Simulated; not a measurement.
Task: These are the eigenvalues of the occupied orbitals of an atom or ion with whole-number occupations (eV). Method: Dirac Kohn-Sham, PBE, spin-unpolarised, spherical densities, finite nucleus; Fermi nuclear charge, rms radius of each element as measured or else 0.836 A^(1/3) + 0.57 fm; computed with a radial shooting solver on a logarithmic mesh with Libxc functionals.

orbital  eigenvalue
1s1/2     -221931.0
2s1/2     -46650.11
2p1/2     -45767.59
2p3/2     -30992.63
3s1/2     -12940.44
3p1/2     -12447.83
3p3/2     -8840.546
3d3/2     -8008.813
3d5/2     -7438.801
4s1/2     -4069.056
4p1/2     -3813.416
4p3/2     -2765.920
4d3/2     -2356.021
4d5/2     -2197.780
4f5/2     -1662.547
4f7/2     -1615.124
5s1/2     -1384.917
5p1/2     -1264.897
5p3/2     -950.0220
5d3/2     -771.2289
5d5/2     -727.9794
6s1/2     -560.9102
5f5/2     -511.5657
6p1/2     -511.1220
5f7/2     -501.0603
6p3/2     -421.5277

Which element is it, and in what charge state? The configuration may be excited.

Result: Z = 118, oganesson, charge +19: Og19+ in [Rn] 5f(5/2: 5, 7/2: 8). The list shows which subshells hold electrons but not how many an open one holds; the 1s level, -8155.8 hartree, gives Z - s = 127.7 by -(Z - s)^2/2, which with screening and relativity narrows Z to a few neighbours, and the depths of the outer levels then fix element, charge and occupations together.

The calculation behind this took 0.33 s of wall time on one thread (processor not recorded).
